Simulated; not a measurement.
Species: Sg I. Configuration: [Rn] 5f14 6d4 7s2 (the NIST ground configuration). Calculated with a radial shooting solver on a logarithmic mesh with Libxc functionals: scalar-relativistic Kohn-Sham, r2SCAN, spin-polarised, spherical densities, finite nucleus; open shells are filled with parallel spins first (spin-orbit coupling, left out, can overturn this in heavy ions); meta-GGA in the generalised Kohn-Sham scheme; Fermi nuclear charge, rms radius 5.97 fm (estimated from 0.836 A^(1/3) + 0.57 fm); hard spherical wall at 10 bohr.

Radial electron density D(r) = 4 pi r^2 rho(r):

| r (bohr) | D(r) (e/bohr) | spin D(r) |
|---|---|---|
| 0.001043 | 50.90 | 0.000149 |
| 0.001224 | 60.10 | 0.000172 |
| 0.001425 | 69.90 | 0.000195 |
| 0.001673 | 81.26 | 0.000217 |
| 0.001963 | 93.53 | 0.000237 |
| 0.002303 | 106.4 | 0.000249 |
| 0.002681 | 118.9 | 0.000250 |
| 0.003147 | 131.6 | 0.000233 |
| 0.003693 | 143.2 | 0.000187 |
| 0.004333 | 152.8 | 0.0000991 |
| 0.005045 | 159.1 | -0.0000361 |
| 0.00592 | 162.2 | -0.000250 |
| 0.006947 | 161.2 | -0.000555 |
| 0.008153 | 156.6 | -0.000962 |
| 0.009491 | 149.9 | -0.00144 |
| 0.01114 | 142.6 | -0.00201 |
| 0.01307 | 138.4 | -0.00255 |
| 0.01534 | 140.5 | -0.00286 |
| 0.018 | 151.1 | -0.00254 |
| 0.02095 | 168.6 | -0.00108 |
| 0.02459 | 190.9 | 0.00259 |
| 0.02886 | 210.1 | 0.00967 |
| 0.03386 | 218.2 | 0.0214 |
| 0.03942 | 211.7 | 0.0374 |
| 0.04626 | 193.8 | 0.0585 |
| 0.05429 | 176.5 | 0.0798 |
| 0.06371 | 173.4 | 0.0935 |
| 0.07417 | 187.7 | 0.0904 |
| 0.08704 | 208.9 | 0.0640 |
| 0.1021 | 214.7 | 0.0197 |
| 0.1199 | 193.9 | -0.0183 |
| 0.1395 | 162.0 | -0.0186 |
| 0.1638 | 142.8 | 0.0338 |
| 0.1922 | 150.5 | 0.110 |
| 0.2255 | 164.5 | 0.141 |
| 0.2625 | 155.7 | 0.0924 |
| 0.3081 | 119.6 | 0.0111 |
| 0.3615 | 81.09 | 0.0174 |
| 0.4243 | 63.31 | 0.160 |
| 0.4979 | 63.16 | 0.310 |
| 0.5796 | 63.00 | 0.275 |
| 0.6802 | 54.38 | 0.0467 |
| 0.7982 | 41.39 | -0.123 |
| 0.9367 | 30.10 | 0.0610 |
| 1.09 | 22.21 | 0.621 |
| 1.28 | 15.77 | 1.40 |
| 1.502 | 10.60 | 2.03 |
| 1.762 | 6.816 | 2.25 |
| 2.052 | 4.500 | 2.08 |
| 2.407 | 3.021 | 1.64 |
| 2.825 | 2.054 | 1.10 |
| 3.315 | 1.321 | 0.627 |
| 3.86 | 0.7793 | 0.307 |
| 4.529 | 0.3829 | 0.116 |
| 5.315 | 0.1552 | 0.0332 |
| 6.238 | 0.05034 | 0.00669 |
| 7.261 | 0.01336 | 0.000947 |
| 8.521 | 0.002047 | 0.0000588 |

D(r) has 5 maxima, at r = 0.00616, 0.0341, 0.0981, 0.233, 0.539 bohr, and minima at 0.0136, 0.0602, 0.168, 0.452 bohr, inside which lie 1.80, 10.59, 30.20, 62.79 electrons.

Time and hardware: the run behind this took 0.43 s (wall time) on one thread (processor not recorded).
